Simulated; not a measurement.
Ti IV, 19 electrons, occupied as [Ne] 3s1 3p6 3d2 (not the ground configuration).

All-electron calculation, non-relativistic Kohn-Sham, PBE, spin-polarised, spherical densities, point nucleus; open shells are filled with parallel spins first. Program: a radial shooting solver on a logarithmic mesh with Libxc functionals.

Energy parts (eV):
| part | energy |
|---|---|
| total | -23000.036 |
| kinetic | 22980.902 |
| electron-nucleus | -53830.763 |
| Hartree | 8958.450 |
| exchange-correlation | -1108.624 |

Orbitals (lengths in bohr, moments of r in powers of bohr; r(max) is where P^2 peaks; r(90%) holds 90 % of the orbital's charge):
orbital	occ.	eigenvalue (eV)	r(max)	r(90%)
1s up	1	-4875.102	0.04613	0.125
1s down	1	-4874.670	0.04613	0.125
2s up	1	-568.0008	0.2712	0.509
2s down	1	-566.8009	0.2711	0.508
2p up	3	-480.6079	0.2204	0.478
2p down	3	-479.5806	0.2203	0.477
3s up	1	-97.3215	0.8684	1.48
3s down	0	-93.3217	0.8701	1.49
3p up	3	-73.8486	0.8913	1.60
3p down	3	-70.0211	0.8943	1.62
3d up	2	-37.5019	0.9079	2.00
3d down	0	-34.1383	0.9196	2.09

The highest occupied level is 3d up at -37.502 eV. The configuration is held as typed, so some empty levels lie below it. Summed over all electrons, <r^2> = 13.47 bohr^2, which gives a Langevin (diamagnetic) susceptibility term of -10.7 x 10^-6 cm^3/mol. The spin density at the nucleus is 39.70 e/bohr^3 (1s 0.33, 2s -0.49, 3s 39.86), a Fermi contact field of 2.08e+03 T. Virial ratio -V/T = 2.00083.

Cost: the calculation behind this took 0.12 s of wall time on one thread (processor not recorded).
